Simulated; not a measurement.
Reactions of CH7AlOSi, SMILES `[CH3][AlH][O][SiH3]`.

Gas-phase electronic energies from the program, PBE0-D4/def2-TZVP geometries. CCSD(T)/CBS adds triple-zeta CCSD(T) − MP2 to the extrapolated MP2 energy (def2 sets, frozen cores). This one scheme is used for every species. Open shells (•) are unrestricted, without spin–orbit coupling. Each species was taken in one conformer, which may not be the lowest.

**Question.** Order these by ΔE at CCSD(T)/CBS, lowest first. (Best estimate.)
A. `[CH3][AlH][O][SiH3]` + H₂ → `[AlH2][O][SiH3]` + CH₄
B. `[CH3][AlH][O][SiH3]` + `C#CO` → `C#C[O][AlH][CH3]` + `O[SiH3]`
C. `[CH3][AlH][O][SiH3]` + CH₃NH₂ → `C[NH][AlH][O][SiH3]` + CH₄
D. `[CH3][AlH][O][SiH3]` + H–F → `[F][AlH][O][SiH3]` + CH₄
E. `[CH3][AlH][O][SiH3]` + BH₃ → `[BH2][AlH][O][SiH3]` + CH₄
F. `[CH3][AlH][O][SiH3]` + `[SiH3]`• → `[CH3][Al][O][SiH3]`• + SiH₄
G. `[CH3][AlH][O][SiH3]` + `CBN` → `CB[NH][AlH][CH3]` + `O[SiH3]`
H. `[CH3][AlH][O][SiH3]` → `[CH3][AlH][OH]` + `[SiH2]`

**Answer.** D (-193.4 kJ/mol), C (-100.6 kJ/mol), F (-33.7 kJ/mol), A (-20.6 kJ/mol), B (+4.1 kJ/mol), E (+23.9 kJ/mol), G (+86.2 kJ/mol), H (+343.4 kJ/mol).

Largest T1 diagnostic: 0.015, for `[SiH3]`•.

Wall-clock times of runs on species here (2 to 14 atoms): PBE0-D4/def2-TZVP relaxation (20 runs), 0.15 s to 1.9 min each; PBE0-D4/def2-TZVP vibrational analysis (19 runs), 0.15 s to 3.7 min each. They ran on 2 to 4 threads of various AMD EPYC, Arm Neoverse and Intel Xeon processors (where recorded). Some hosts were shared, and the program was a development build.
